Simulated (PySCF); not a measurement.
C3H9AsSi.
Atom-mapped SMILES: `[AsH2:1][SiH2:2][CH:3]1[CH2:4][CH2:5]1` (hydrogens: H6, H7 on As1; H8, H9 on Si2; H10 on C3; H11, H12 on C4; H13, H14 on C5)

Method used: PBE0-D3(BJ)/def2-SVP geometry optimisation, gas phase in PySCF 2.14.0.

Some entries are withheld. Bonds in one row agree within 0.01 Å.

| coordinate | value |
| --- | --- |
| As1–Si2 | ? |
| Si2–C3 | ? |
| C3–C4, C3–C5 | ? |
| C4–C5 | 1.492 Å |
| As1–H6, As1–H7 | 1.525 Å |
| Si2–H8, Si2–H9 | 1.497 Å |
| C3–H10 | 1.097 Å |
| C4–H11, C5–H13 | 1.095 Å |
| C4–H12, C5–H14 | 1.093 Å |
| Si2–As1–H6 | 92.8° |
| Si2–As1–H7 | 91.5° |
| H6–As1–H7 | ? |
| As1–Si2–C3 | 108.5° |
| As1–Si2–H8 | 106.7° |
| As1–Si2–H9 | 111.9° |
| C3–Si2–H8 | ? |
| H8–Si2–H9 | 107.9° |
| Si2–C3–C4 | 121.6° |
| Si2–C3–H10 | 114.1° |
| C4–C3–C5 | 59.2° |
| C4–C3–H10 | 115.1° |
| C3–C4–C5 | 60.4° |
| C3–C4–H11 | 118.7° |
| C3–C4–H12 | 117.6° |
| C5–C4–H11 | ? |

**Question.** Fill in the missing values.

**Answer.** 
- As1–Si2 = 2.377 Å, drawn single (ends: arsenic bonded to Si and 2 H; SiH2 silicon); 0.08 Å above the sum of covalent radii, 2.30 Å.
- Si2–C3 = 1.869 Å, drawn single (SiH2 silicon to sp3 carbon bound to silicon); equal to the sum of covalent radii, 1.87 Å.
- C3–C4, C3–C5 = 1.510 Å, drawn single (sp3 carbon bound to silicon to three-membered-ring carbon); 0.01 Å below the sum of covalent radii, 1.52 Å.
- H6–As1–H7 = 92.3°, at the arsenic bonded to Si and 2 H; the outer atoms are 2.200 Å apart.
- C3–Si2–H8 = 110.8°, at the SiH2 silicon; the outer atoms are 2.778 Å apart.
- C5–C4–H11 = 118.2°, at the three-membered-ring carbon; the outer atoms are 2.230 Å apart.

Radii are Cordero's, carbon taken as 0.76, 0.73 or 0.69 Å for four, three, and two or fewer neighbours.

No frequency check. One conformer, not necessarily the lowest (H–As1–Si2–C3 85° and 178°, As1–Si2–C3–C4 -30°).

Cost: the PBE0-D3(BJ)/def2-SVP geometry optimisation behind this (14 atoms in its input) took 43 s (wall time) on one thread of AMD EPYC 9R45, with a peak memory of 0.55 GiB. The host was shared with other jobs, which can slow a run.
